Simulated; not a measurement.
Results of a calculation; reference values are marked as such.
All-electron atom: Zr2+ in [Ar] 3d10 4s2 4p5 4d2 5p1 (not the ground configuration). Level of theory: Dirac Kohn-Sham, XLYP, spin-unpolarised, spherical densities, point nucleus; open shells fill j = l - 1/2 first (a radial shooting solver on a logarithmic mesh with Libxc functionals).

Unscreened Slater integrals over Kohn-Sham orbitals (cm^-1). Large and small components are both included. Empty in this configuration: 4d5/2.

\begin{tabular}{lr}
integral & value \\ \hline
F0(5p1/2,5p1/2) & 55670 \\
F0(5p1/2,4d3/2) & 67363 \\
G1(5p1/2,4d3/2) & 11733 \\
F0(5p1/2,4p3/2) & 70357 \\
G2(5p1/2,4p3/2) & 4892.7 \\
F0(5p1/2,4p1/2) & 70529 \\
G0(5p1/2,4p1/2) & 3776.7 \\
F0(5p1/2,4d5/2) & 67285 \\
G3(5p1/2,4d5/2) & 9761.0 \\
F0(4d3/2,4d3/2) & 107440 \\
F2(4d3/2,4d3/2) & 54119 \\
F0(4d3/2,4p3/2) & 122670 \\
F2(4d3/2,4p3/2) & 59482 \\
G1(4d3/2,4p3/2) & 73404 \\
G3(4d3/2,4p3/2) & 44706 \\
F0(4d3/2,4p1/2) & 123520 \\
G1(4d3/2,4p1/2) & 72539 \\
F0(4d3/2,4d5/2) & 107060 \\
F2(4d3/2,4d5/2) & 53932 \\
G2(4d3/2,4d5/2) & 53919 \\
G4(4d3/2,4d5/2) & 35219 \\
F0(4p3/2,4p3/2) & 147110 \\
F2(4p3/2,4p3/2) & 77495 \\
F0(4p3/2,4p1/2) & 148660 \\
G2(4p3/2,4p1/2) & 78190 \\
F0(4p3/2,4d5/2) & 122090 \\
F2(4p3/2,4d5/2) & 59025 \\
G1(4p3/2,4d5/2) & 72638 \\
G3(4p3/2,4d5/2) & 44235 \\
F0(4p1/2,4p1/2) & 150280 \\
F0(4p1/2,4d5/2) & 122930 \\
G3(4p1/2,4d5/2) & 43657 \\
F0(4d5/2,4d5/2) & 106690 \\
F2(4d5/2,4d5/2) & 53750 \\
F4(4d5/2,4d5/2) & 35108 \\
\end{tabular}

Timing: the calculation behind this took 0.14 s on one thread (processor not recorded).
